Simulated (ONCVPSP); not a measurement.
**PBEsol ONCV dataset for dysprosium, scalar-relativistic all-electron reference.**

```json
{
 "Element": "dysprosium (Dy)",
 "Generator": "ONCVPSP 4.0.1",
 "Type": "optimised norm-conserving Vanderbilt (ONCV)",
 "Functional": "PBEsol",
 "Relativity": "scalar-relativistic",
 "Frozen core": "[Kr] 4d10",
 "Valence charge": "20",
 "Reference configuration": "4f9 5s2 5p6 5d1 6s2",
 "Partial waves": "5s+6s: rc 1.65 bohr, ncon 4, nbas 8, qcut 7.4 1/bohr, 2 projectors; 5p: rc 2.15 bohr, ncon 4, nbas 8, qcut 5.4 1/bohr, 2 projectors, debl 2.4 Ha; 5d: rc 2.10 bohr, ncon 4, nbas 9, qcut 5.1 1/bohr, 2 projectors, debl 2.3 Ha; 4f: rc 1.00 bohr, ncon 3, nbas 8, qcut 18.6 1/bohr, 2 projectors, debl 3.2 Ha",
 "Local potential": "polynomial inside 0.65 bohr (lpopt 3, dvloc0 0 Ha)",
 "Core correction": "Teter function, fcfact 4.75, rcfact 1.25"
}
```

All-electron outer shells of the reference configuration (PBEsol, scalar-relativistic, ld1.x):

```json
{"shell": "4d", "level (eV)": "-159.95", "outermost node (bohr)": "0.26", "outermost maximum (bohr)": "0.53"}
{"shell": "5s", "level (eV)": "-52.86", "outermost node (bohr)": "0.63", "outermost maximum (bohr)": "1.14"}
{"shell": "5p", "level (eV)": "-28.53", "outermost node (bohr)": "0.67", "outermost maximum (bohr)": "1.30"}
{"shell": "4f", "level (eV)": "-9.22", "outermost node (bohr)": "–", "outermost maximum (bohr)": "0.53"}
{"shell": "6s", "level (eV)": "-4.29", "outermost node (bohr)": "1.54", "outermost maximum (bohr)": "3.27"}
{"shell": "5d", "level (eV)": "-2.33", "outermost node (bohr)": "0.76", "outermost maximum (bohr)": "1.91"}
```

Q: Is a potential produced?

A: No. ONCVPSP 4.0.1 stopped with "ERROR pspot: first pseudo wave function has node, program will stop": the optimised pseudo-wave of the first projector has a node, so the radial equation cannot be inverted for a potential. It happened in the s channel.

The ONCVPSP run behind this lasted 0.37 s of wall time on one thread (processor not recorded).
